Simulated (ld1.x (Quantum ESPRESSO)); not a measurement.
silicon: ultrasoft pseudisation with PBEsol, non-relativistic reference atom.

ld1.x (Quantum ESPRESSO) 7.5 was run on this input:

```
&input
   title='Si', zed=14., rel=0, dft='PBESOL', iswitch=3,
   config='[Ne] 3s2 3p0 3d-2',
   nld=3, rlderiv=1.25, eminld=-14.0, emaxld=5.0, deld=0.04
 /
 &inputp
   pseudotype=3, tm=.true., lloc=-1, rcloc=1.00,
   nlcc=.true., rcore=0.85,
   which_augfun='PSQ', rmatch_augfun=0.70,
   file_pseudopw='Si.UPF', file_wfcaegen='ae.wfc', file_wfcncgen='nc.wfc', file_beta='beta', file_chi='chi', file_wfcusgen='us.wfc'
 /
6
2S  1  0   2.00   0.00  0.90  1.15  0.0
3S  2  0   2.00   0.00  0.90  1.15  0.0
2P  2  1   6.00   0.00  1.00  1.10  0.0
3P  3  1   0.00   0.00  1.00  1.10  0.0
3D  3  2  -2.00   0.05  0.80  1.10  0.0
3D  3  2  -2.00   1.65  0.80  1.10  0.0
 &test
   configts(1)='2s2 2p6 3s2 3p0'
 /
```

Command:

```bash
ld1.x < Si.in > Si.out
```

Output (shortened: banner, matrices, multipoles, cross overlaps and the repeated all-electron block are left out):

```
Program LD1 v.7.5
     --------------------------- All-electron run ----------------------------

     Si

     atomic number is 14.00
     dft =PBESOL   lsd =0 sic =0 latt =0  beta=0.20 tr2=1.0E-14
     Exchange-correlation= PBESOL
                           (   1   4  10   8   0   0   0)
     mesh =1141 r(mesh) = 100.57892 a.u. xmin = -7.00 dx = 0.01250
     1 Ry =  13.60569312 eV

     n l     nl                  e(Ry)          e(Ha)          e(eV)
     1 0     1S 1( 2.00)      -132.2604       -66.1302     -1799.4950
     2 0     2S 1( 2.00)       -11.7423        -5.8712      -159.7625
     2 1     2P 1( 6.00)        -8.5841        -4.2920      -116.7924
     3 0     3S 1( 2.00)        -2.0896        -1.0448       -28.4302
     3 1     3P 1( 0.00)        -1.5057        -0.7528       -20.4859

     final scf error:  5.1E-15 reached in  17 iterations

     Etot =    -575.593647 Ry,    -287.796824 Ha,   -7831.350527 eV

     Ekin =     574.690900 Ry,     287.345450 Ha,    7819.068029 eV
     Encl =   -1355.000330 Ry,    -677.500165 Ha,  -18435.718668 eV
     Eh   =     243.785154 Ry,     121.892577 Ha,    3316.865992 eV
     Exc  =     -39.069372 Ry,     -19.534686 Ha,    -531.565880 eV

     normalization and overlap integrals

     s(1S/1S) =  1.000000  <r> =   0.1118  <r2> =    0.0168  r(max) =   0.0732
     s(2S/2S) =  1.000000  <r> =   0.5699  <r2> =    0.3879  r(max) =   0.4543
     s(2P/2P) =  1.000000  <r> =   0.5370  <r2> =    0.3636  r(max) =   0.3861
     s(3S/3S) =  1.000000  <r> =   1.9561  <r2> =    4.3806  r(max) =   1.7091
     s(3P/3P) =  1.000000  <r> =   2.2293  <r2> =    5.7523  r(max) =   1.9126

     ------------------------ End of All-electron run ------------------------

     --------------------- Generating US pseudopotential ---------------------

      Generating local potential from pseudized AE potential:
      Matching radius rcloc =   1.0000

      Local pseudo, rcloc= 1.011 Estimated cut-off energy=    22.77 Ry

      Computing core charge for nlcc:

       r > 0.86 : true rho core
       r < 0.86 : rho core = a sin(br)/r    a=   0.00  b=   3.46

      Integrated core pseudo-charge :   0.00
      Wfc-us  2S rcutus= 1.146  Estimated cut-off energy=    41.75 Ry
      Wfc-us  3S rcutus= 1.146  Estimated cut-off energy=    88.40 Ry
      Wfc-us  2P rcutus= 1.090  Estimated cut-off energy=    70.89 Ry
      Wfc-us  3P rcutus= 1.090  Estimated cut-off energy=   138.25 Ry
      Wfc-us  3D rcutus= 1.090  Estimated cut-off energy=    89.53 Ry
      Wfc-us  3D rcutus= 1.090  Estimated cut-off energy=    91.76 Ry

     Q pseudized with Bessel functions
     Expected ecutrho=    1012.4384 due to l1=  2   l2=  2

     ------------------- End of pseudopotential generation -------------------

     Computing logarithmic derivative in   1.24261
     Computing logarithmic derivative in   1.24261
     Computing the partial wave expansion
     R is outside the sphere for l=    0 j= 0.00
     R is outside the sphere for l=    0 j= 0.00
     R is outside the sphere for l=    1 j= 0.00
     R is outside the sphere for l=    1 j= 0.00
     R is outside the sphere for l=    2 j= 0.00
     R is outside the sphere for l=    2 j= 0.00

     ---------------------- Testing the pseudopotential ----------------------

     Si

     atomic number is 14.00   valence charge is 12.00
     dft =PBESOL   lsd =0 sic =0 latt =0  beta=0.20 tr2=1.0E-14
     mesh =1141 r(mesh) = 100.57892 xmin = -7.00 dx = 0.01250

     n l     nl             e AE (Ry)        e PS (Ry)    De AE-PS (Ry)
     1 0     2S   1( 2.00)      -11.74233      -11.74233       -0.00000
     2 1     2P   1( 6.00)       -8.58408       -8.58408       -0.00000
     2 0     3S   1( 2.00)       -2.08958       -2.08958       -0.00000
     3 1     3P   1( 0.00)       -1.50569       -1.50569       -0.00000

     eps = 7.7E-15  iter =  2

     Etot =    -575.593647 Ry,    -287.796824 Ha,   -7831.350527 eV
     Etotps =  -201.728545 Ry,    -100.864272 Ha,   -2744.656675 eV

     Ekin =      50.023647 Ry,      25.011823 Ha,     680.606389 eV
     Encl =    -365.329959 Ry,    -182.664979 Ha,   -4970.567305 eV
     Ehrt =     129.101883 Ry,      64.550941 Ha,    1756.520600 eV
     Ecxc =     -21.205107 Ry,     -10.602553 Ha,    -288.510173 eV
     (Ecc =      -0.000000 Ry,      -0.000000 Ha,      -0.000004 eV)
     Epseu=       5.680991 Ry,       2.840495 Ha,      77.293814 eV

     ---------------------- End of pseudopotential test ----------------------
```

The ghost test of this file was not conclusive. Its overlap operator is not positive definite in a basis up to 400 Ry (lowest eigenvalue s -0.16), so the file is unfit for use: the generalised eigenproblem breaks down once the basis is large enough, and its test numbers describe a broken file.

Generation and configuration tests took about 4.2 s on one core of a shared server CPU.
